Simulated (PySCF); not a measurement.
Compound: C3H5F3O2S.
Cartesian coordinates in Å at the GFN2-xTB level; atoms count from 1:
```xyz
14
C3H5F3O2S angstrom
C      1.6181   -0.4239   -0.4199
C      0.9193    0.7284    0.2612
S     -0.6320    0.1485    1.0030
O     -1.2826    1.2166    1.6899
O     -0.4415   -1.0980    1.6707
C     -1.7319   -0.2165   -0.5098
F     -1.3644   -1.3362   -1.1287
F     -1.6137    0.7865   -1.3861
F     -2.9986   -0.3209   -0.1491
H      2.6472   -0.1606   -0.6525
H      1.6190   -1.2844    0.2450
H      1.1198   -0.7011   -1.3449
H      1.4876    1.1170    1.1037
H      0.6531    1.5441   -0.4046
```

The calculation used PBE0/pcSseg-1 in PySCF (dipole) on a GFN2-xTB geometry, gas phase.

Masses are those of the commonest isotopes; rigid-rotor values at the optimised geometry. The values belong to one conformer with, in the numbering `[CH3:1][CH2:2][S:3](=[O:4])(=[O:5])[C:6]([F:7])([F:8])[F:9]`, C1–C2–S3–O4 178°.

Problem. Give the principal moments of inertia and the rotational constants in MHz.

Solution. Ia = 275.34, Ib = 378.82, Ic = 457.58 u·Å²; 505379 MHz·u·Å²/I gives A = 1835, B = 1334, C = 1104 MHz.

Problem. What kind of rotor is it?

Solution. An asymmetric top. Ray's parameter κ = (2B − A − C)/(A − C) = -0.372; −1 is the prolate and +1 the oblate limit.

Problem. What does the inertial defect say?

Solution. Not planar: Δ = Ic − Ia − Ib = -196.59 u·Å². For a rigid frame Δ = −2 Σ m c², so Σ m c² = 98.29 u·Å² lies off the ab plane: 5.31 from hydrogen and 92.98 from heavier atoms. The atom farthest from that plane is 1.76 Å away.

Problem. Where do the levels up to J = 2 lie, in cm⁻¹?

Solution. Above 0(0,0):
J = 1: 1(0,1) 0.0813, 1(1,1) 0.0981, 1(1,0) 0.1057
J = 2: 2(0,2) 0.2419, 2(1,2) 0.2531, 2(1,1) 0.2761, 2(2,1) 0.3262, 2(2,0) 0.3283

Problem. Predict some low-J microwave lines.

Solution. The dipole components are |μa| = 1.83 D, |μb| = 3.29 D, |μc| = 1.60 D. Intensities carry the squares of the components, which stand as 0.31 : 1.00 : 0.24 (a : b : c). Some lines, for components of 0.1 D or more:

```
type  branch         J(Ka,Kc)   MHz  lower level (cm⁻¹)
   b       Q  2(1,1) ← 2(0,2)  1023               0.242
   c       Q  2(2,1) ← 2(1,1)  1504               0.276
   b       Q  2(2,0) ← 2(1,1)  1567               0.276
   b       Q  2(2,1) ← 2(1,2)  2193               0.253
   a       R  2(1,2) ← 1(1,1)  4647               0.098
   a       R  2(1,1) ← 1(1,0)  5107               0.106
   b       R  2(2,1) ← 1(1,0)  6611               0.106
   c       R  2(2,0) ← 1(1,0)  6673               0.106
   c       R  2(2,1) ← 1(1,1)  6840               0.098
   b       R  2(2,0) ← 1(1,1)  6903               0.098
```

Problem. Estimate the classical rotational partition function at 10 K, 50 K and 298.15 K.

Solution. Point group C1, symmetry number σ = 1; q = (√π/σ)·√((kT/h)³/(ABC)), k/h = 20836.6 MHz/K: 3240 at 10 K, 36200 at 50 K, 528000 at 298.15 K.

No frequency check. No vibrational averaging or centrifugal distortion is included, and the geometry carries the error of its method. A rigid rotor knows nothing of internal rotation, which can split or shift real lines.

Timing: the PBE0/pcSseg-1 NMR shielding run behind this (14 atoms in its input) took 28 s of wall time on one thread (processor not recorded).
